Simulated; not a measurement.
Reactions of ClGe2H5, SMILES `[Cl][GeH2][GeH3]`.

Gas-phase electronic energies from the program, PBE0-D4/def2-TZVP geometries. CCSD(T)/CBS is the MP2 limit (def2-TZVPP, def2-QZVPP) plus CCSD(T) − MP2 in def2-TZVPP, frozen cores. This one scheme is used for every species. Functionals use def2-TZVPP. B3LYP here is the variant with VWN-RPA as its local correlation; programs differ in this. No spin–orbit coupling; open shells (•) take unrestricted orbitals. For Ga, Ge outer-core shells are correlated without core-valence functions, which leaves a few kJ/mol of doubt a bond. Scalar relativity is left out up to krypton. One conformer a species, not always the lowest.

```csv
reaction,B3LYP-D4 (kcal/mol),ωB97M-V (kcal/mol),CCSD(T)/CBS(def2) (kcal/mol)
`[Cl][GeH2][GeH3]` + `[SiH3][GeH3]` → `[SiH3][GeH2][GeH2][GeH3]` + HCl,7.1,7.5,5.6
`[Cl][GeH2][GeH3]` + `O[SiH](S)Cl` → `O[SiH](Cl)[S][GeH2][Cl]` + GeH₄,-6.4,-6.5,-6.4
`[Cl][GeH2][GeH3]` + `CNBF` → `C[N]([GeH3])BF` + `[Cl][GeH3]`,8.9,7.9,7.3
`[Cl][GeH2][GeH3]` → `[Cl][GeH2]`• + `[GeH3]`•,68.6,70.5,75.3
`[Cl][GeH2][GeH3]` + `[SiH3][GeH3]` → `[GeH3][SiH2][GeH2][GeH3]` + HCl,10.6,11.0,8.9
`[Cl][GeH2][GeH3]` + `SS` → `S[S][GeH3]` + `[Cl][GeH3]`,-2.9,-3.2,-3.1
`[Cl][GeH2][GeH3]` + `F[C](F)F`• → `[Cl][GeH][GeH3]`• + `FC(F)F`,-27.3,-28.9,-27.0
`[Cl][GeH2][GeH3]` + `[F][Ga]([SH])[Cl]` → `[F][Ga]([Cl])[GeH3]` + `[SH][GeH2][Cl]`,3.5,3.9,4.5
`[Cl][GeH2][GeH3]` → `[Cl][GeH3]` + `[GeH2]`,45.1,46.1,48.5
`[Cl][GeH2][GeH3]` → GeH₄ + `[Cl][GeH]`,30.1,32.3,34.4
```

Largest T1 diagnostic: 0.014, for `F[C](F)F`•.

Wall-clock times of runs on species here (2 to 14 atoms): PBE0-D4/def2-TZVPP single point (23 runs), 0.2 to 11 s each on 2 to 4 threads, plus one NVIDIA H100 GPU for 3 of the runs; PBE0-D4/def2-TZVP vibrational analysis (22 runs), 1.5 s to 5.2 min each on 2 to 4 threads, plus one NVIDIA H100 GPU for 2 of the runs. They ran on various AMD EPYC, Arm Neoverse and Intel Xeon processors (where recorded). Some hosts and some GPUs were shared with other jobs. The program was a development build.
